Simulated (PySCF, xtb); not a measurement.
C5H6O2, SMILES C#C[C@H]1O[C@@H](C)O1.

Coordinates come from a ωB97X-D3(BJ)/def2-SVP optimisation. The structure was generated by enumeration; whether it is a known compound was not checked.

Level of theory: IEF-PCM-ωB97X/def2-SVP in PySCF.

The values are the electrostatic part of the solvation free energy, E(continuum) − E(gas) at the gas-phase geometry, in a cavity of scaled van der Waals radii (PySCF's table); cavitation and dispersion terms are not included. In vacuum the orbital gap is 12.33 eV. The dipole moment in vacuum is 0.48 D.

Computed values in water (ε = 78.36), tetrahydrofuran (ε = 7.43), toluene (ε = 2.37):
| solvent | ε | ΔG(elec) (kcal/mol) | dipole (D) | gap (eV) |
|---|---|---|---|---|
| water | 78.36 | -6.1 | 0.52 | 12.30 |
| tetrahydrofuran | 7.43 | -4.9 | 0.52 | 12.31 |
| toluene | 2.37 | -2.8 | 0.52 | 12.32 |

For comparison, GFN2-xTB/ALPB(water) (xtb, at the GFN2-xTB geometry, all terms of that model) gives -2.7 kcal/mol.
